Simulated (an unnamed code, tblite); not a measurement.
Removing and adding an electron: Nb(NMe)(NH2)3 (CH9N4Nb). Total charge 0; singlet. Geometry: PBE0-D4/def2-SVP. The unnamed code, gas phase; energy differences of separate SCF runs; the oxidised species was run as a doublet alone; the reduced species was run as a doublet alone.

Cartesian coordinates in Å:
```
Nb 0.513 0.213 0.267
N -0.945 -0.393 -0.492
C -2.124 -0.883 -1.106
H -2.199 -0.556 -2.160
H -2.154 -1.988 -1.102
H -3.032 -0.527 -0.585
N 0.929 1.985 -0.549
H 0.307 2.556 -1.113
H 1.873 2.359 -0.623
N 1.970 -1.103 -0.083
H 2.762 -1.240 0.541
H 1.959 -1.855 -0.766
N 0.151 0.386 2.220
H 0.617 1.065 2.819
H -0.627 -0.019 2.733
```

In the def2 sets Nb takes a core potential; there is no spin–orbit coupling. The xTB rows come from tblite. Correlated methods freeze 5 core orbitals; core or outer-core shells of Nb are correlated, in sets that lack core-valence functions. The rows differ in basis, and correlated rows in double-zeta sets carry the largest basis error. In CCSD on the charge 1 doublet the largest single amplitude is 0.35, so its Hartree–Fock determinant may place the open shell otherwise than the density functionals do.

```
             level  −HOMO (eV)  vertical IE (eV)  −LUMO (eV)  vertical EA (eV)  HOMO–LUMO gap (eV)  IE − EA (eV)                                                                                                              remarks
          GFN1-xTB        9.57             12.28        7.24              4.65                2.33          7.63                                                                                                                    –
          GFN2-xTB        9.64             12.42        6.27              3.42                3.37          9.00                                                                                                                    –
     HF/def2-TZVPD        9.71                 –       -1.44             -1.30               11.15             –                                                                                         HOMO above zero (-1 doublet)
 PBE-D4/def2-TZVPD        5.33                 –        0.83             -0.56                4.50             –                                                                                         HOMO above zero (-1 doublet)
 PBE0-D4/def2-TZVP        6.57              8.29       -0.12                 –                6.70             –                                                                                                                    –
PBE0-D4/def2-TZVPD        6.64                 –        0.14             -0.73                6.50             –                                                                                         HOMO above zero (-1 doublet)
     CCSD/def2-SVP           –              8.29           –                 –                   –             –  large T1 (0.064) (+1 doublet), spin-contaminated (⟨S²⟩ 1.14) (+1 doublet), test for broken spin undecided (singlet)
  CCSD(T)/def2-SVP           –              8.20           –                 –                   –             –  large T1 (0.064) (+1 doublet), spin-contaminated (⟨S²⟩ 1.14) (+1 doublet), test for broken spin undecided (singlet)
```

Run but left out: HF/def2-SVP, HF/def2-TZVP, MP2/def2-SVP (charge +1 doublet: ⟨S²⟩ 1.14, where a pure state has 0.75); PBE-D4/def2-TZVP (charge +1 doublet: an occupied level 0.09 eV above an empty one).   A HOMO above zero means that the electron is unbound at that level or that self-interaction error raises the level; the energy of removing that electron tells which. Raw xTB energy differences between charge states are shifted by several eV; the methods need an empirical correction for them. A negative affinity means that the extra electron isn't bound; its size then hangs on the basis.

Run times: PBE-D4/def2-TZVPD single point in the unnamed code (2 runs), 6 to 14 s each on one NVIDIA H100 GPU, with 2 threads; PBE0-D4/def2-TZVPD single point in the unnamed code (2 runs), 6 to 16 s each on one NVIDIA H100 GPU, with 2 threads; CCSD(T)/def2-SVP single point in the unnamed code (2 runs), 9.5 to 15 s each on one NVIDIA H100 GPU, with 2 threads; PBE0-D4/def2-TZVP single point in the unnamed code (2 runs), 5.5 to 30 s each on 2 threads. This isn't a like-for-like benchmark. The hosts and some GPUs were shared, and the unnamed code was a development build.
